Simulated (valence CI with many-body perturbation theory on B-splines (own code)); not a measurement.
**Forbidden lines of Fl XLII**

Method: configuration interaction combined with many-body perturbation theory (CI+MBPT): five valence electrons over a frozen Dirac-Fock core [Xe] 4f14, a basis of 7 s, 7 p, 8 d, 6 f, 4 g, 1 h functions for each j, with the one-electron correlation potential Σ1, the two-electron term Σ2, the three-electron term Σ3, Breit, model QED; selected CI, second order for the rest (own B-spline code, finite nucleus).

The last digits are not significant, and no measured levels were compared; by estimate large intervals hold to a few tenths of a per cent, small ones and those within an open d or f shell to about a per cent. The list stops below the first excitations out of the core. Only levels of the ground parity were solved; by the run's estimate the other parity begins above the list, which can be wrong where configurations are misplaced. The start configuration was taken from a lighter ion of the sequence.

Lines 51 to 100 of 118 in falling wavelength, among levels below 136.69 eV, chosen from the decays that carry over 1 % of a level's rate. Wavelengths and rates use the calculated energies. Electric multipoles are in the length gauge, E1 and E2 with the static RPA response of the core. S is in atomic units (e²a₀⁴ for E2 and M2, e²a₀⁶ for E3), for M1 in squared Bohr magnetons. Weak lines are less certain than strong ones. Lines between different terms over intervals too small for the method are left out, as are lines whose strength nearly cancels. The highest levels of a list are the least certain.

Levels are named by their leading jj configuration (3d3/2^4 stands for four electrons in 3d with j = 3/2), which in mixed levels can hold well under half, so a name can repeat and another be missing. Letters in brackets count levels of one name in rising energy.

```tsv
λ vac (nm)	Upper	Lower	Type	A (s⁻¹)	S (a.u.)
27.94	(5d3/2 5d5/2^4) J=9/2	(5d3/2^2 5d5/2^3) J=9/2 [b]	M1	5.39e+05	4.36e+00
27.88	(5d3/2^2 5d5/2^3) J=7/2 [b]	(5d3/2^3 5d5/2^2) J=5/2 [b]	M1	1.73e+04	1.11e-01
27.88	(5d3/2 5d5/2^4) J=3/2	(5d3/2^2 5d5/2^3) J=5/2 [b]	M1	2.36e+05	7.59e-01
27.79	(5d3/2^2 5d5/2^3) J=3/2 [a]	(5d3/2^3 5d5/2^2) J=3/2 [a]	M1	8.02e+05	2.55e+00
27.75	(5d3/2 5d5/2^4) J=3/2	(5d3/2^2 5d5/2^3) J=3/2 [a]	M1	8.78e+05	2.78e+00
27.68	(5d3/2 5d5/2^4) J=5/2 [b]	(5d3/2^2 5d5/2^3) J=3/2 [b]	M1	2.82e+05	1.33e+00
27.67	(5d3/2 5d5/2^4) J=5/2 [b]	(5d3/2^2 5d5/2^3) J=5/2 [c]	M1	5.64e+04	2.66e-01
27.66	(5d3/2^2 5d5/2^3) J=5/2 [c]	(5d3/2^3 5d5/2^2) J=5/2 [b]	M1	3.44e+04	1.62e-01
27.65	(5d3/2^2 5d5/2^3) J=5/2 [b]	(5d3/2^3 5d5/2^2) J=3/2 [a]	M1	1.35e+05	6.37e-01
27.64	(5d3/2^2 5d5/2^3) J=3/2 [b]	(5d3/2^3 5d5/2^2) J=5/2 [b]	M1	2.65e+05	8.30e-01
27.51	(5d3/2^2 5d5/2^3) J=9/2 [b]	(5d3/2^3 5d5/2^2) J=9/2	M1	5.92e+05	4.57e+00
27.44	(5d3/2 5d5/2^4) J=5/2 [b]	(5d3/2^2 5d5/2^3) J=7/2 [b]	M1	2.26e+04	1.04e-01
27.39	(5d3/2 5d5/2^4) J=11/2	(5d3/2^2 5d5/2^3) J=13/2	M1	1.86e+05	1.70e+00
27.32	(5d3/2^2 5d5/2^3) J=5/2 [b]	(5d3/2^3 5d5/2^2) J=7/2 [a]	M1	3.18e+05	1.44e+00
27.26	(5d3/2^2 5d5/2^3) J=1/2 [b]	(5d3/2^3 5d5/2^2) J=1/2	M1	4.06e+05	6.10e-01
27.24	(5d3/2 5d5/2^4) J=3/2	(5d3/2^2 5d5/2^3) J=1/2 [a]	M1	6.03e+05	1.81e+00
27.15	(5d3/2^2 5d5/2^3) J=7/2 [b]	(5d3/2^3 5d5/2^2) J=9/2	M1	1.86e+05	1.10e+00
27.08	(5d3/2^3 5d5/2^2) J=9/2	(5d3/2^4 5d5/2) J=5/2	E2	1.58e+03	2.05e-02
26.98	(5d3/2^2 5d5/2^3) J=7/2 [a]	(5d3/2^3 5d5/2^2) J=5/2 [a]	M1	2.57e+05	1.49e+00
26.97	(5d3/2 5d5/2^4) J=7/2	(5d3/2^2 5d5/2^3) J=9/2 [a]	M1	5.54e+05	3.23e+00
26.94	(5d3/2^2 5d5/2^3) J=7/2 [c]	(5d3/2^3 5d5/2^2) J=7/2 [b]	M1	2.25e+05	1.31e+00
26.62	(5d3/2^2 5d5/2^3) J=9/2 [b]	(5d3/2^3 5d5/2^2) J=11/2	M1	1.90e+05	1.33e+00
26.46	(5d3/2 5d5/2^4) J=5/2 [a]	(5d3/2^2 5d5/2^3) J=5/2 [a]	M1	1.89e+06	7.79e+00
26.41	(5d3/2^2 5d5/2^3) J=3/2 [c]	(5d3/2^3 5d5/2^2) J=3/2 [b]	M1	1.48e+05	4.04e-01
26.39	(5d3/2 5d5/2^4) J=11/2	(5d3/2^2 5d5/2^3) J=9/2 [a]	M1	2.41e+05	1.97e+00
26.39	(5d3/2^3 5d5/2^2) J=5/2 [b]	(5d3/2^4 5d5/2) J=5/2	M1	1.03e+04	4.21e-02
26.39	(5d3/2^3 5d5/2^2) J=5/2 [b]	(5d3/2^4 5d5/2) J=5/2	E2	6.17e+03	4.23e-02
26.37	(5d3/2 5d5/2^4) J=7/2	(5d3/2^2 5d5/2^3) J=7/2 [a]	M1	4.76e+05	2.59e+00
26.19	(5d3/2^2 5d5/2^3) J=7/2 [c]	(5d3/2^3 5d5/2^2) J=5/2 [b]	M1	9.68e+04	5.15e-01
26.17	(5d3/2 5d5/2^4) J=11/2	(5d3/2^2 5d5/2^3) J=11/2	M1	7.60e+05	6.05e+00
26.07	(5d3/2^2 5d5/2^3) J=9/2 [b]	(5d3/2^3 5d5/2^2) J=7/2 [a]	M1	1.59e+05	1.05e+00
25.86	(5d3/2 5d5/2^4) J=5/2 [b]	(5d3/2^2 5d5/2^3) J=5/2 [b]	M1	3.91e+05	1.50e+00
25.85	(5d3/2^2 5d5/2^3) J=5/2 [c]	(5d3/2^3 5d5/2^2) J=3/2 [a]	M1	1.63e+05	6.28e-01
25.83	(5d3/2^2 5d5/2^3) J=3/2 [b]	(5d3/2^3 5d5/2^2) J=3/2 [a]	M1	9.96e+04	2.54e-01
25.75	(5d3/2^2 5d5/2^3) J=7/2 [b]	(5d3/2^3 5d5/2^2) J=7/2 [a]	M1	1.19e+04	6.04e-02
25.74	(5d3/2 5d5/2^4) J=5/2 [b]	(5d3/2^2 5d5/2^3) J=3/2 [a]	M1	1.42e+05	5.38e-01
25.66	(5d3/2^3 5d5/2^2) J=7/2 [b]	(5d3/2^4 5d5/2) J=5/2	M1	1.44e+04	7.20e-02
25.61	(5d3/2^3 5d5/2^2) J=1/2	(5d3/2^4 5d5/2) J=5/2	E2	4.36e+03	8.58e-03
25.56	(5d3/2^2 5d5/2^3) J=5/2 [c]	(5d3/2^3 5d5/2^2) J=7/2 [a]	M1	3.52e+05	1.31e+00
25.54	(5d3/2^2 5d5/2^3) J=7/2 [c]	(5d3/2^3 5d5/2^2) J=9/2	M1	2.12e+05	1.05e+00
25.47	(5d3/2^2 5d5/2^3) J=5/2 [d]	(5d3/2^3 5d5/2^2) J=3/2 [b]	M1	2.31e+05	8.50e-01
25.44	(5d3/2 5d5/2^4) J=9/2	(5d3/2^2 5d5/2^3) J=9/2 [a]	M1	1.57e+04	9.58e-02
25.42	(5d3/2^2 5d5/2^3) J=9/2 [c]	(5d3/2^3 5d5/2^2) J=7/2 [b]	M1	2.30e+05	1.40e+00
25.33	(5d3/2^2 5d5/2^3) J=3/2 [a]	(5d3/2^3 5d5/2^2) J=5/2 [a]	M1	4.23e+05	1.02e+00
25.23	(5d3/2 5d5/2^4) J=9/2	(5d3/2^2 5d5/2^3) J=11/2	M1	1.60e+05	9.55e-01
25.21	(5d3/2^2 5d5/2^3) J=5/2 [b]	(5d3/2^3 5d5/2^2) J=5/2 [a]	M1	1.12e+04	3.99e-02
24.91	(5d3/2 5d5/2^4) J=9/2	(5d3/2^2 5d5/2^3) J=7/2 [a]	M1	2.37e+05	1.36e+00
24.77	(5d3/2^2 5d5/2^3) J=1/2 [b]	(5d3/2^3 5d5/2^2) J=3/2 [a]	M1	3.35e+05	3.78e-01
24.74	(5d3/2 5d5/2^4) J=7/2	(5d3/2^2 5d5/2^3) J=5/2 [a]	M1	7.79e+04	3.50e-01
24.41	(5d3/2 5d5/2^4) J=3/2	(5d3/2^2 5d5/2^3) J=5/2 [a]	M1	1.64e+05	3.54e-01
```

Timing: the run behind this took 5.2 min on one thread of Arm Neoverse V1. The host was shared, so the time is rough.
